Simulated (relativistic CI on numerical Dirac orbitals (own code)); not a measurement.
## Forbidden transitions in Pa⁶²⁺

Method of calculation: Dirac-Coulomb-Breit CI, separate exchange-only KLI orbitals for each configuration, model QED, unscaled Slater integrals (own radial code, finite nucleus).

Configuration list (outside the closed core [Ar]): 3d10.4s, 3d10.4p, 3d10.4d, 3d10.4f, 3d10.5s, 3d10.5p, 3d10.5d, 3d10.5f, 3d10.5g, 3d9.4s2, 3d10.6s, 3d10.6p, 3d10.6d, 3d10.6f, 3d9.4s.4p, 3d10.7s, 3d9.4s.4d, 3d10.8s, 3d9.4s.4f, 3d9.4s.5s, 3d9.4s.5p, 3d9.4s.5d, 3d9.4s.5f. Double excitations out of closed p, d and f shells are left out; levels of such configurations are missing from the list, as are those of other unlisted configurations, and high levels can miss mixing partners.

```
λ vac (Å)                   Lower                     Upper  Type   A (s⁻¹)  E lower (10³ cm⁻¹)  E upper (10³ cm⁻¹)
   3.4885      3d10.4s 2S_1/2 [1]    3d9.4s.4f 2D°_5/2 [97]    M2  8.57e+09                 0.0             28665.6
   3.5343      3d10.4s 2S_1/2 [1]     3d9.4s.4d 2D_3/2 [83]    E2  3.61e+10                 0.0             28294.5
   3.5451      3d10.4s 2S_1/2 [1]     3d9.4s.4d 4D_5/2 [79]    E2  3.09e+10                 0.0             28207.6
   3.6003      3d10.4s 2S_1/2 [1]     3d9.4s.4d 4F_5/2 [74]    E2  8.30e+10                 0.0             27775.5
   3.7229      3d10.4s 2S_1/2 [1]     3d9.4s.4d 2D_5/2 [66]    E2  3.50e+10                 0.0             26861.0
   3.7236      3d10.4s 2S_1/2 [1]     3d9.4s.4d 2P_3/2 [65]    E2  1.03e+11                 0.0             26855.5
   3.7328      3d10.4s 2S_1/2 [1]     3d9.4s.4d 2D_5/2 [63]    E2  9.24e+10                 0.0             26789.6
   4.4459      3d10.4d 2D_5/2 [5]     3d9.4s.4d 2D_3/2 [83]    E2  1.77e+10              5801.8             28294.5
   4.4468     3d10.4f 2F°_7/2 [7]   3d9.4s.4f 2G°_7/2 [121]    E2  1.35e+10              7715.4             30203.4
   4.4483     3d10.4f 2F°_5/2 [6]   3d9.4s.4f 4G°_7/2 [113]    E2  1.84e+10              7565.8             30046.2
   4.4495      3d10.4d 2D_5/2 [5]     3d9.4s.4d 2G_7/2 [82]    E2  1.47e+10              5801.8             28276.5
   4.4495     3d10.4f 2F°_7/2 [7]   3d9.4s.4f 2F°_5/2 [120]    E2  1.63e+10              7715.4             30189.8
   4.4501      3d10.4s 2S_1/2 [1]       3d9.4s2 2D_3/2 [25]    E2  2.72e+10                 0.0             22471.3
   4.4539     3d10.4f 2F°_7/2 [7]   3d9.4s.4f 2G°_9/2 [119]    E2  2.27e+10              7715.4             30167.5
   4.4587     3d10.4f 2F°_7/2 [7]   3d9.4s.4f 4F°_7/2 [118]    E2  8.60e+09              7715.4             30143.4
   4.4602     3d10.4f 2F°_5/2 [6]   3d9.4s.4f 2D°_5/2 [111]    E2  1.40e+10              7565.8             29986.1
   4.4641     3d10.4f 2F°_5/2 [6]   3d9.4s.4f 4H°_9/2 [109]    E2  2.08e+10              7565.8             29966.6
   4.4642     3d10.4p 2P°_1/2 [2]    3d9.4s.4p 2F°_5/2 [31]    E2  2.17e+10              1156.7             23556.9
   4.4649     3d10.4f 2F°_7/2 [7]  3d9.4s.4f 2H°_11/2 [116]    E2  2.16e+10              7715.4             30112.3
   4.4666      3d10.4d 2D_5/2 [5]     3d9.4s.4d 2G_9/2 [78]    E2  2.20e+10              5801.8             28190.4
   4.4727     3d10.4p 2P°_3/2 [3]    3d9.4s.4p 4D°_5/2 [46]    E2  1.06e+10              3612.6             25970.5
   4.4766     3d10.4p 2P°_3/2 [3]    3d9.4s.4p 2F°_7/2 [45]    E2  2.18e+10              3612.6             25950.9
   4.7443      3d10.4d 2D_5/2 [5]     3d9.4s.4d 2F_7/2 [67]    E2  1.71e+10              5801.8             26879.7
   4.7503     3d10.4f 2F°_7/2 [7]   3d9.4s.4f 2G°_9/2 [105]    E2  1.99e+10              7715.4             28766.6
   4.7516     3d10.4f 2F°_7/2 [7]   3d9.4s.4f 2F°_5/2 [104]    E2  1.42e+10              7715.4             28760.8
   4.7552      3d10.4s 2S_1/2 [1]       3d9.4s2 2D_5/2 [17]    E2  2.46e+10                 0.0             21029.7
   4.7567      3d10.4d 2D_5/2 [5]     3d9.4s.4d 2G_9/2 [64]    E2  1.55e+10              5801.8             26824.8
   4.7578     3d10.4f 2F°_5/2 [6]    3d9.4s.4f 2G°_7/2 [95]    E2  2.64e+10              7565.8             28583.9
   4.7591     3d10.4f 2F°_7/2 [7]   3d9.4s.4f 2F°_7/2 [102]    E2  2.23e+10              7715.4             28727.8
   4.7594     3d10.4f 2F°_5/2 [6]    3d9.4s.4f 2F°_5/2 [94]    E2  2.63e+10              7565.8             28577.0
   4.7647      3d10.4d 2D_5/2 [5]     3d9.4s.4d 2D_5/2 [63]    E2  2.06e+10              5801.8             26789.6
   4.7649     3d10.4f 2F°_7/2 [7]   3d9.4s.4f 4F°_9/2 [100]    E2  8.06e+09              7715.4             28702.2
   4.7668     3d10.4f 2F°_5/2 [6]    3d9.4s.4f 2D°_3/2 [91]    E2  2.47e+10              7565.8             28544.4
   4.7682     3d10.4p 2P°_1/2 [2]    3d9.4s.4p 2P°_3/2 [23]    E2  2.81e+10              1156.7             22129.0
   4.7683     3d10.4f 2F°_7/2 [7]   3d9.4s.4f 2H°_11/2 [99]    E2  2.53e+10              7715.4             28687.2
   4.7703     3d10.4p 2P°_1/2 [2]    3d9.4s.4p 2F°_5/2 [22]    E2  2.03e+10              1156.7             22119.6
   4.7714      3d10.4d 2D_5/2 [5]     3d9.4s.4d 2P_1/2 [60]    E2  1.95e+10              5801.8             26760.0
   4.7732     3d10.4f 2F°_7/2 [7]    3d9.4s.4f 2D°_5/2 [97]    E2  1.35e+10              7715.4             28665.6
   4.7745     3d10.4f 2F°_5/2 [6]    3d9.4s.4f 2H°_9/2 [88]    E2  2.20e+10              7565.8             28510.2
   4.7770      3d10.4d 2D_5/2 [5]     3d9.4s.4d 2P_3/2 [59]    E2  1.66e+10              5801.8             26735.5
   4.7800     3d10.4p 2P°_3/2 [3]    3d9.4s.4p 4D°_7/2 [37]    E2  1.19e+10              3612.6             24533.2
   4.7819     3d10.4p 2P°_3/2 [3]    3d9.4s.4p 2D°_5/2 [35]    E2  1.55e+10              3612.6             24524.7
   4.7923     3d10.4p 2P°_1/2 [2]    3d9.4s.4p 4D°_5/2 [20]    E2  7.48e+09              1156.7             22023.6
   40.718  3d9.4s.4p 4D°_5/2 [20]    3d9.4s.4p 4F°_9/2 [34]    E2  9.49e+06             22023.6             24479.5
   42.258  3d9.4s.4p 2F°_7/2 [21]    3d9.4s.4p 4F°_9/2 [34]    M1  1.22e+08             22113.1             24479.5
```

Terms are leading LS components. Brackets give the number of a level in order of energy, since labels repeat. The list gives strong lines, with weight on those to low levels, among the lowest 127 of 227 levels, so that lines to higher ones, which can be the strongest, are missing. Levels whose partners in the same complex of configurations lie outside the list can be far off, and so can their lines. Rates are taken at the computed energies, electric ones in the length gauge.

At this charge energies of transitions that change n are usually good to better than 1 %, and those within a shell (Δn = 0) to a few per cent.

LS names give the leading component of a level, which can be under half, so a name can repeat, a term be missing and a line seem to break the LS rules.

Run time: the run behind this took 1.2 s on one thread of Arm Neoverse V2. The host was shared with other jobs.
